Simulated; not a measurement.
Input (HSE06/def2-TZVPD):

Input:
```yaml
crystal:
  periodic: [false, false, false]
  atoms:
    - {symbol: C, position_ang: [-2.71302908, -0.14119374, -0.34216497]}
    - {symbol: C, position_ang: [-1.32114851, 0.32373894, 0.07267569]}
    - {symbol: C, position_ang: [-0.21126310, -0.62704639, -0.42065810]}
    - {symbol: C, position_ang: [1.16182687, -0.23128882, -0.00617547]}
    - {symbol: C, position_ang: [1.86354528, 0.93366433, -0.61266889]}
    - {symbol: O, position_ang: [1.39705449, -0.47235889, 1.33476225]}
    - {symbol: H, position_ang: [-2.93160301, -1.13210544, 0.06318649]}
    - {symbol: H, position_ang: [-3.48619980, 0.54220656, 0.01426908]}
    - {symbol: H, position_ang: [-2.79977304, -0.20378634, -1.42995602]}
    - {symbol: H, position_ang: [-1.25917333, 0.39700668, 1.16106849]}
    - {symbol: H, position_ang: [-1.13605635, 1.32818361, -0.31962347]}
    - {symbol: H, position_ang: [-0.24955618, -0.68321448, -1.51266068]}
    - {symbol: H, position_ang: [-0.41898849, -1.63305529, -0.04240783]}
    - {symbol: H, position_ang: [1.50820871, 1.89600958, -0.20870487]}
    - {symbol: H, position_ang: [1.71039389, 0.95571914, -1.69218144]}
    - {symbol: H, position_ang: [2.94332876, 0.89107132, -0.43334368]}
    - {symbol: H, position_ang: [2.26339420, -0.12641007, 1.57620648]}
basis:
  gaussian:
    orbitals: def2-TZVPD
hamiltonian:
  xc: {name: HSE06}
magnetization: {spin_polarized: true, initial_magnetization: 1}
output: {forces: true}
```

Output:

```
Functional definition: HSE06
integrals: 0.38 GiB planned
1615 factors; their error is unknown
integrals: 0.43 GiB planned
252 factors; integrals over basis functions are off by at most 3.0e-7 eV
0.48 GiB of the device are held for the grids
2.40 GiB of device memory are held for the factors and their scratch space
mean field: 2.93 GiB planned
mean field evaluation 1: about -7389.4816 eV, gradient 5.7e1 eV
mean field evaluation 2: about -7377.1705 eV, gradient 7.4e1 eV
mean field evaluation 4: about -7403.9884 eV, gradient 4.6e0 eV
mean field evaluation 8: about -7404.0783 eV, gradient 1.4e-1 eV
mean field evaluation 16: about -7404.0466 eV, gradient 9.6e-4 eV
mean field -7404.04661026 eV, -272.0936942841 hartree, gradient 5.1e-5 eV, S^2 0.754324; 0 other end points of the search recorded, 0 dependent functions left out
the calculation of the forces begins
reference -7404.04667316 eV, -272.0936965955 hartree; 25, 24 occupied and 299, 300 virtual orbitals, 1615 factors
Total energy: -7404.04667316 eV, -272.0936965955 hartree
Atom 0 at    -2.713029    -0.141194    -0.342165 Å, force     0.193884     0.051320     0.048769 eV/Å
Atom 1 at    -1.321149     0.323739     0.072676 Å, force    -0.029801    -0.191464    -0.123605 eV/Å
Atom 2 at    -0.211263    -0.627046    -0.420658 Å, force    -0.039428     0.186285     0.112944 eV/Å
Atom 3 at     1.161827    -0.231289    -0.006175 Å, force     0.023370     0.042862     0.239812 eV/Å
Atom 4 at     1.863545     0.933664    -0.612669 Å, force    -0.068496    -0.106507     0.085069 eV/Å
Atom 5 at     1.397054    -0.472359     1.334762 Å, force     0.030136     0.072027    -0.272506 eV/Å
Atom 6 at    -2.931603    -1.132105     0.063186 Å, force    -0.007589    -0.030269     0.012915 eV/Å
Atom 7 at    -3.486200     0.542207     0.014269 Å, force    -0.021572     0.021850     0.011710 eV/Å
Atom 8 at    -2.799773    -0.203786    -1.429956 Å, force    -0.003944    -0.001571    -0.032285 eV/Å
Atom 9 at    -1.259173     0.397007     1.161068 Å, force    -0.003551     0.001021     0.048115 eV/Å
Atom 10 at    -1.136056     1.328184    -0.319623 Å, force     0.004320     0.039374    -0.016640 eV/Å
Atom 11 at    -0.249556    -0.683214    -1.512661 Å, force     0.005812    -0.005130    -0.043460 eV/Å
Atom 12 at    -0.418988    -1.633055    -0.042408 Å, force    -0.000707    -0.043103     0.016706 eV/Å
Atom 13 at     1.508209     1.896010    -0.208705 Å, force    -0.008190     0.009983     0.009197 eV/Å
Atom 14 at     1.710394     0.955719    -1.692181 Å, force    -0.001421    -0.008438    -0.038237 eV/Å
Atom 15 at     2.943329     0.891071    -0.433344 Å, force     0.027624    -0.010186     0.001524 eV/Å
Atom 16 at     2.263394    -0.126410     1.576206 Å, force    -0.100446    -0.028053    -0.060028 eV/Å
Dipole moment:     0.167343     0.221918    -0.090838 e Å
```

It need not be the lowest isomer of its formula.
